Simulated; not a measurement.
Species: Cd3+. Configuration: [Ar] 3d10 4p6 4d9 4f2 (not the ground configuration). Method: Dirac Kohn-Sham, PBE, spin-unpolarised, spherical densities, finite nucleus; open shells fill j = l - 1/2 first; Fermi nuclear charge, rms radius 4.6087 fm; computed with a radial shooting solver on a logarithmic mesh with Libxc functionals.

Normalised radial functions P(r) = r R(r) (large component), r in bohr:

r          3d5/2    4p3/2   4f5/2
0.002172  0.0000   0.0027  0.0000
0.00292   0.0001   0.0047  0.0000
0.003895  0.0002   0.0082  0.0000
0.005236  0.0004   0.0142  0.0000
0.00704   0.0010   0.0243  0.0000
0.00939   0.0023   0.0405  0.0000
0.01262   0.0052   0.0670  0.0000
0.01684   0.0115   0.1065  0.0000
0.02264   0.0255   0.1654  0.0000
0.03019   0.0536   0.2415  0.0001
0.04059   0.1112   0.3317  0.0002
0.05414   0.2157   0.4080  0.0006
0.07279   0.4009   0.4278  0.0017
0.09709   0.6795   0.3285  0.0042
0.1305    1.0592   0.0620  0.0101
0.1741    1.4490  -0.3108  0.0221
0.2341    1.7221  -0.6188  0.0455
0.3147    1.6993  -0.5752  0.0853
0.4197    1.3489  -0.0752  0.1431
0.5643    0.8074   0.6699  0.2206
0.7527    0.3523   1.1491  0.3061
1.012     0.0977   1.0868  0.3903
1.35      0.0165   0.6651  0.4611
1.815     0.0013   0.2568  0.5186
2.42      0.0000   0.0616  0.5439
3.254     0.0000   0.0075  0.5051
4.34      0.0000   0.0004  0.3728
5.835     0.0000   0.0000  0.1891
7.782     0.0000   0.0000  0.0595
10.46     0.0000   0.0000  0.0089

3d5/2: eigenvalue -451.62 eV, 0 radial nodes, <r> = 0.336 bohr, 90 % of the charge inside 0.530 bohr. 4p3/2: eigenvalue -118.89 eV, 2 radial nodes at r = 0.137, 0.433 bohr, <r> = 0.937 bohr, 90 % of the charge inside 1.37 bohr. 4f5/2: eigenvalue -13.867 eV, 0 radial nodes, <r> = 2.92 bohr, 90 % of the charge inside 4.75 bohr.

Timing: the run behind this took 0.15 s on one thread (processor not recorded).
